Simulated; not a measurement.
Nudged elastic band run: H$_{7}$PSn

Input:

```yaml
crystal:
  periodic: [false, false, false]
  atoms:
    - { symbol: Sn, position_ang: [0.624026, -0.151714, -0.288728] }
    - { symbol: H, position_ang: [0.805311, -0.246328, 1.403346] }
    - { symbol: H, position_ang: [2.136527, 0.170552, -1.005745] }
    - { symbol: H, position_ang: [-0.466658, 1.09902, -0.677072] }
    - { symbol: H, position_ang: [0.021516, -1.632633, -0.878938] }
    - { symbol: P, position_ang: [-3.69839, 0.021698, 2.00097] }
    - { symbol: H, position_ang: [-3.510531, -0.0383, 0.59717] }
    - { symbol: H, position_ang: [-3.125126, -1.254315, 2.233671] }
    - { symbol: H, position_ang: [-2.487177, 0.719921, 2.235527] }
basis:
  gaussian: { orbitals: def2-SVP }
hamiltonian:
  xc: { name: BHLYP }
neb:
  order_check: false
  images: 7
  f_tol: 0.03
  max_iterations: 60
  final_atoms:
    - { symbol: Sn, position_ang: [-0.57470371, -0.21045174, -0.7112559] }
    - { symbol: H, position_ang: [0.09641921, 0.50160002, 3.7131691] }
    - { symbol: H, position_ang: [0.89820262, -0.04462436, 0.13318584] }
    - { symbol: H, position_ang: [-0.71307221, 1.03980283, -1.86440051] }
    - { symbol: H, position_ang: [-0.60292625, -1.72050936, -1.50884426] }
    - { symbol: P, position_ang: [-2.47079638, 0.03121942, 0.94257976] }
    - { symbol: H, position_ang: [-3.4679601, -0.36831957, 0.01758334] }
    - { symbol: H, position_ang: [-2.30687287, -1.26986824, 1.48046892] }
    - { symbol: H, position_ang: [-0.55879231, 0.72905201, 3.4177147] }
  initial_path:
    images:
      - { positions_ang: [[0.624026, -0.151714, -0.288728], [0.805311, -0.246328, 1.403346], [2.136527, 0.170552, -1.005745], [-0.466658, 1.09902, -0.677072], [0.021516, -1.632633, -0.878938], [-3.69839, 0.021698, 2.00097], [-3.510531, -0.0383, 0.59717], [-3.125126, -1.254315, 2.233671], [-2.487177, 0.719921, 2.235527]] }
      - { positions_ang: [[0.46451529, -0.11406223, -0.22250546], [0.6146292, -0.20566558, 1.56845031], [2.00489106, 0.12360831, -0.91645181], [-0.55333537, 1.18915396, -0.63891827], [-0.20484821, -1.56873076, -0.8178884], [-3.42576192, 0.02296739, 1.73045045], [-3.48727752, -0.23063164, 0.47378174], [-3.00174428, -1.05370038, 2.23914293], [-2.11157024, 0.52496193, 2.2041395]] }
      - { positions_ang: [[0.30500457, -0.07641045, -0.15628293], [0.42394739, -0.16500316, 1.73355462], [1.87325511, 0.07666463, -0.82715861], [-0.64001274, 1.27928791, -0.60076454], [-0.43121242, -1.50482852, -0.7568388], [-3.15313385, 0.02423679, 1.45993091], [-3.46402404, -0.42296329, 0.35039349], [-2.87836256, -0.85308576, 2.24461487], [-1.73596348, 0.33000287, 2.172752]] }
      - { positions_ang: [[0.14549386, -0.03875868, -0.09006039], [0.23326559, -0.12434074, 1.89865893], [1.74161917, 0.02972094, -0.73786542], [-0.72669011, 1.36942187, -0.56261081], [-0.65757663, -1.44092628, -0.6957892], [-2.88050577, 0.02550618, 1.18941136], [-3.44077055, -0.61529493, 0.22700523], [-2.75498084, -0.65247115, 2.2500868], [-1.36035671, 0.1350438, 2.1413645]] }
      - { positions_ang: [[-0.01401685, -0.00110691, -0.02383785], [0.04258379, -0.08367832, 2.06376324], [1.60998322, -0.01722275, -0.64857222], [-0.81336748, 1.45955582, -0.52445708], [-0.88394084, -1.37702404, -0.63473961], [-2.6078777, 0.02677557, 0.91889182], [-3.41751707, -0.80762658, 0.10361697], [-2.63159912, -0.45185653, 2.25555873], [-0.98474995, -0.05991526, 2.109977]] }
      - { positions_ang: [[-0.15418857, -0.05344312, -0.19569236], [0.05604264, 0.06264126, 2.47611471], [1.43203807, -0.02407315, -0.45313271], [-0.78829366, 1.35461757, -0.85944294], [-0.81368719, -1.46289537, -0.85326577], [-2.57360737, 0.02788653, 0.9248138], [-3.43012783, -0.69779983, 0.08210856], [-2.55041756, -0.65635946, 2.06178628], [-0.87826054, 0.13732656, 2.43691143]] }
      - { positions_ang: [[-0.29436028, -0.10577933, -0.36754687], [0.0695015, 0.20896085, 2.88846617], [1.25409292, -0.03092356, -0.25769319], [-0.76321984, 1.24967932, -1.19442879], [-0.74343355, -1.5487667, -1.07179193], [-2.53933704, 0.0289975, 0.93073579], [-3.44273859, -0.58797307, 0.06060015], [-2.46923599, -0.86086238, 1.86801383], [-0.77177113, 0.33456837, 2.76384585]] }
      - { positions_ang: [[-0.43453199, -0.15811554, -0.53940139], [0.08296035, 0.35528043, 3.30081764], [1.07614777, -0.03777396, -0.06225368], [-0.73814603, 1.14474108, -1.52941465], [-0.6731799, -1.63463803, -1.2903181], [-2.50506671, 0.03010846, 0.93665777], [-3.45534935, -0.47814632, 0.03909175], [-2.38805443, -1.06536531, 1.67424137], [-0.66528172, 0.53181019, 3.09078028]] }
      - { positions_ang: [[-0.57470371, -0.21045174, -0.7112559], [0.09641921, 0.50160002, 3.7131691], [0.89820262, -0.04462436, 0.13318584], [-0.71307221, 1.03980283, -1.86440051], [-0.60292625, -1.72050936, -1.50884426], [-2.47079638, 0.03121942, 0.94257976], [-3.4679601, -0.36831957, 0.01758334], [-2.30687287, -1.26986824, 1.48046892], [-0.55879231, 0.72905201, 3.4177147]] }
```

Run as:

```bash
$ dft run input.yaml --threads 1 --pin off --max-ram 2048MiB --backend cpu --events-out ev --progress --plain --runs-dir out
```

Output, in part (warnings, iteration lines, the closing report on the highest movable image, with atoms numbered from 0):

```
NEB end point (image 0): max|allowed force component| = 2.621e-2 eV/Å (the criterion of neb.relax_end_points is 1.000e-2)
NEB end point (image 8): max|allowed force component| = 9.411e-3 eV/Å (the criterion of neb.relax_end_points is 1.000e-2)
NEB iter   1: max|band force component| = 9.360e0 eV/Å  barrier→ = 5.2267 eV  barrier← = 5.1957 eV  Δτ_max = 0.2000 Å  (229 SCF iters)
NEB iter   2: max|band force component| = 5.429e0 eV/Å  barrier→ = 4.0387 eV  barrier← = 4.0077 eV  Δτ_max = 0.2000 Å  (190 SCF iters)
NEB iter   3: max|band force component| = 3.394e0 eV/Å  barrier→ = 3.4378 eV  barrier← = 3.4068 eV  Δτ_max = 0.2000 Å  (173 SCF iters)
NEB iter   4: max|band force component| = 1.300e0 eV/Å  barrier→ = 3.0549 eV  barrier← = 3.0239 eV  Δτ_max = 0.1573 Å  (163 SCF iters)
NEB iter   5: max|band force component| = 1.030e0 eV/Å  barrier→ = 2.7880 eV  barrier← = 2.7569 eV  CI = image 4  Δτ_max = 0.2000 Å  (159 SCF iters)
NEB iter   6: max|band force component| = 1.494e0 eV/Å  barrier→ = 2.9655 eV  barrier← = 2.9345 eV  CI = image 4  Δτ_max = 0.1025 Å  (156 SCF iters)
NEB iter   7: max|band force component| = 1.181e0 eV/Å  barrier→ = 3.2788 eV  barrier← = 3.2478 eV  CI = image 4  Δτ_max = 0.2000 Å  (156 SCF iters)
NEB iter   8: max|band force component| = 4.356e0 eV/Å  barrier→ = 3.3307 eV  barrier← = 3.2997 eV  CI = image 4  Δτ_max = 0.0999 Å  (162 SCF iters)
NEB iter   9: max|band force component| = 1.067e0 eV/Å  barrier→ = 3.2858 eV  barrier← = 3.2548 eV  CI = image 4  Δτ_max = 0.2000 Å  (157 SCF iters)
NEB iter  10: max|band force component| = 4.146e-1 eV/Å  barrier→ = 3.2695 eV  barrier← = 3.2385 eV  CI = image 4  Δτ_max = 0.1996 Å  (161 SCF iters)
NEB iter  11: max|band force component| = 3.723e-1 eV/Å  barrier→ = 3.2526 eV  barrier← = 3.2216 eV  CI = image 4  Δτ_max = 0.2000 Å  (164 SCF iters)
NEB iter  12: max|band force component| = 3.868e-1 eV/Å  barrier→ = 3.2297 eV  barrier← = 3.1987 eV  CI = image 4  Δτ_max = 0.1000 Å  (165 SCF iters)
NEB iter  13: max|band force component| = 3.247e-1 eV/Å  barrier→ = 3.2086 eV  barrier← = 3.1776 eV  CI = image 4  Δτ_max = 0.0999 Å  (161 SCF iters)
NEB iter  14: max|band force component| = 1.988e-1 eV/Å  barrier→ = 3.1931 eV  barrier← = 3.1621 eV  CI = image 4  Δτ_max = 0.1000 Å  (161 SCF iters)
NEB iter  15: max|band force component| = 1.561e-1 eV/Å  barrier→ = 3.1793 eV  barrier← = 3.1483 eV  CI = image 4  Δτ_max = 0.0997 Å  (155 SCF iters)
NEB iter  16: max|band force component| = 1.377e-1 eV/Å  barrier→ = 3.1668 eV  barrier← = 3.1358 eV  CI = image 4  Δτ_max = 0.0997 Å  (156 SCF iters)
NEB iter  17: max|band force component| = 1.789e-1 eV/Å  barrier→ = 3.1563 eV  barrier← = 3.1252 eV  CI = image 4  Δτ_max = 0.0500 Å  (156 SCF iters)
NEB iter  18: max|band force component| = 1.723e-1 eV/Å  barrier→ = 3.1516 eV  barrier← = 3.1205 eV  CI = image 4  Δτ_max = 0.0500 Å  (153 SCF iters)
NEB iter  19: max|band force component| = 1.309e-1 eV/Å  barrier→ = 3.1474 eV  barrier← = 3.1163 eV  CI = image 4  Δτ_max = 0.0500 Å  (152 SCF iters)
NEB iter  20: max|band force component| = 8.040e-2 eV/Å  barrier→ = 3.1436 eV  barrier← = 3.1126 eV  CI = image 4  Δτ_max = 0.0501 Å  (153 SCF iters)
NEB iter  21: max|band force component| = 7.771e-2 eV/Å  barrier→ = 3.1408 eV  barrier← = 3.1098 eV  CI = image 4  Δτ_max = 0.0500 Å  (161 SCF iters)
NEB iter  22: max|band force component| = 9.137e-2 eV/Å  barrier→ = 3.1384 eV  barrier← = 3.1074 eV  CI = image 4  Δτ_max = 0.0250 Å  (153 SCF iters)
NEB iter  23: max|band force component| = 8.531e-2 eV/Å  barrier→ = 3.1375 eV  barrier← = 3.1065 eV  CI = image 4  Δτ_max = 0.0250 Å  (147 SCF iters)
NEB iter  24: max|band force component| = 8.098e-2 eV/Å  barrier→ = 3.1369 eV  barrier← = 3.1058 eV  CI = image 4  Δτ_max = 0.0250 Å  (148 SCF iters)
NEB iter  25: max|band force component| = 6.050e-2 eV/Å  barrier→ = 3.1365 eV  barrier← = 3.1055 eV  CI = image 4  Δτ_max = 0.0500 Å  (148 SCF iters)
NEB iter  26: max|band force component| = 4.267e-2 eV/Å  barrier→ = 3.1364 eV  barrier← = 3.1054 eV  CI = image 4  Δτ_max = 0.0501 Å  (151 SCF iters)
NEB iter  27: max|band force component| = 6.985e-2 eV/Å  barrier→ = 3.1364 eV  barrier← = 3.1054 eV  CI = image 4  Δτ_max = 0.0250 Å  (156 SCF iters)
NEB iter  28: max|band force component| = 6.392e-2 eV/Å  barrier→ = 3.1364 eV  barrier← = 3.1053 eV  CI = image 4  Δτ_max = 0.0250 Å  (147 SCF iters)
NEB iter  29: max|band force component| = 4.248e-2 eV/Å  barrier→ = 3.1363 eV  barrier← = 3.1053 eV  CI = image 4  Δτ_max = 0.0250 Å  (141 SCF iters)
NEB iter  30: max|band force component| = 3.585e-2 eV/Å  barrier→ = 3.1363 eV  barrier← = 3.1053 eV  CI = image 4  Δτ_max = 0.0250 Å  (137 SCF iters)
NEB iter  31: max|band force component| = 2.870e-2 eV/Å  barrier→ = 3.1363 eV  barrier← = 3.1053 eV  CI = image 4  Δτ_max = 0.0000 Å  (291 SCF iters)
Total energy: -15224.53361956 eV, -559.4912909592 hartree
Atom 0 at    -0.125950     0.100359    -0.192082 Å, force     0.000487     0.001105     0.000367 eV/Å
Atom 1 at    -0.138046    -0.598125     1.691901 Å, force     0.000612     0.001184     0.000069 eV/Å
Atom 2 at     1.596381    -0.021685    -0.048063 Å, force     0.000365    -0.000678    -0.000174 eV/Å
Atom 3 at    -0.508895     1.748632    -0.307737 Å, force     0.000248    -0.000632     0.000094 eV/Å
Atom 4 at    -0.631301    -1.062941    -1.316855 Å, force    -0.000673    -0.000602    -0.000143 eV/Å
Atom 5 at    -2.901922    -0.131524     0.835857 Å, force     0.000341    -0.000084    -0.000572 eV/Å
Atom 6 at    -3.012841    -1.428628     1.401988 Å, force    -0.000245    -0.000760    -0.000737 eV/Å
Atom 7 at    -2.908477     0.546081     2.083188 Å, force    -0.000112    -0.000101     0.001352 eV/Å
Atom 8 at    -1.069451    -0.464268     1.472005 Å, force    -0.001023     0.000567    -0.000256 eV/Å
Dipole moment:     0.613058     0.028052    -0.163410 e Å
```

It converged. Neighbouring images differ by up to 3.0 eV, so the band resolves the path poorly. A vibrational analysis at the climbing image gives one clearly imaginary mode, 1745i cm⁻¹: a first-order saddle point. The orbitals stay closed-shell, which can raise the energy where a bond breaks towards radicals; this wasn't checked here.

Final band (atoms are numbered from 1 in the order of the input):

```tsv
image	path coordinate (Å)	energy (eV)	Sn1–H2 (Å)	P6–H9 (Å)	Sn1–P6 (Å)
0	0.00	0.00	1.70	1.42	4.89
1	1.66	0.00	1.70	1.42	4.87
2	3.32	0.01	1.70	1.42	4.86
3	4.97	0.11	1.71	1.41	3.81
4	6.63	3.14	2.01	1.97	2.97
5	8.73	0.18	3.28	2.96	2.54
6	10.83	0.06	4.72	4.52	2.53
7	12.94	0.04	4.19	4.27	2.53
8	15.05	0.03	4.53	3.20	2.53
```

The run took 15 min on 1 thread of Intel(R) Xeon(R) Platinum 8175M CPU @ 2.50GHz (Skylake/Cascade Lake), with other jobs on the host, peak memory 0.21 GiB.
